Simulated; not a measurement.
Program: an electronic-structure code. Geometries: PBE0-D4/def2-TZVP. ΔE: electronic, gas phase. CCSD(T)/CBS adds triple-zeta CCSD(T) − MP2 to the extrapolated MP2 energy (def2 sets, frozen cores). This one scheme is used for every species. Functionals use def2-TZVPP. For Se, Ti outer-core shells are correlated without core-valence functions, which leaves a few kJ/mol of doubt a bond. Scalar relativity is left out up to krypton. Each species was taken in one conformer, which may not be the lowest.

Consider the ligand exchange at a Ti–Se bond: `[OH][Ti]([F])([F])[SeH]` + CH₃OH → `C[O][Ti]([OH])([F])[F]` + H₂Se.

| level | ΔE (kcal/mol) |
| --- | --- |
| PBE | -9.0 |
| r2SCAN | -9.6 |
| CCSD/def2-TZVPP | -11.8 |
| HF/def2-QZVPP | -13.3 |

Q: What does CCSD(T)/CBS give? (Best estimate.)

A: The calculation gave: -9.7 kcal/mol. The listed levels differ from it by 0.7, 0.1, -2.1, -3.6 kcal/mol.

Largest T1 diagnostic among the species: 0.023, so the coupled-cluster value is less sure than usual.

In def2-TZVPP, CCSD(T) changes the Hartree–Fock value by +2.6 kcal/mol (the triples alone add +1.1 kcal/mol) and MP2 changes it by +4.0 kcal/mol.

CCSD(T)/CBS has its own doubt, a few kJ/mol and more with outer-core shells, so smaller differences from it don't rank the levels.

Wall-clock times of runs on species here (3 to 10 atoms): PBE0-D4/def2-TZVPP single point (4 runs), 0.56 to 6 s each on 2 threads, plus one NVIDIA H100 GPU for one of the runs; CCSD(T)/def2-QZVPP single point (2 runs), 7.5 to 87 s each on 2 threads. The processor was AMD EPYC 7R13 (where recorded). Some hosts and some GPUs were shared, and the program was a development build.
